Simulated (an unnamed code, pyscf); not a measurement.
H₂C=CH–NH₂ (SMILES C=CN) -> H₃C–CH=NH (SMILES CC=N), a hydrogen shift on the singlet surface: H–N broken, C–H formed. Optimised with ωB97X-D3(BJ)/def2-SVP in PySCF. Wave-function energies: unnamed code, frozen core, RHF references. In kcal/mol, from the reactant's lowest minimum found. The reaction energy is to a minimum of the imine that lies slightly above the one the saddle leads down to.

| level | barrier | reaction energy |
|---|---|---|
| B3LYP-D3(BJ)/def2-TZVP | 64.44 | -1.81 |
| ωB97M-D3(BJ)/def2-TZVP | 64.54 | -2.45 |
| CCSD(T)/cc-pV(D+d)Z | 62.97 | -6.36 |
| CCSDT(Q)/cc-pV(D+d)Z | ___ | ___ |
| CCSD(T)/cc-pV(T+d)Z | 64.76 | -3.70 |
| CCSD(T)/cc-pV(Q+d)Z | ___ | -3.05 |

Complete the blanks.


- CCSDT(Q)/cc-pV(D+d)Z, barrier: 62.63
- CCSDT(Q)/cc-pV(D+d)Z, reaction energy: -6.33
- CCSD(T)/cc-pV(Q+d)Z, barrier: 65.10

In cc-pV(D+d)Z, going from CCSD(T) to CCSDT(Q) shifts the barrier by -0.35 and the reaction energy by +0.03 kcal/mol. With HF in the quadruple-zeta basis and the correlation energy extrapolated as X⁻³ from X = 3, 4, CCSD(T) gives 65.20 and -2.69; adding the double-zeta shift gives ΔE‡ = 64.86 and ΔE = -2.66 kcal/mol, without core correlation, relativity or geometry relaxation at these levels. One saddle was located; it need not be the lowest between these sides.
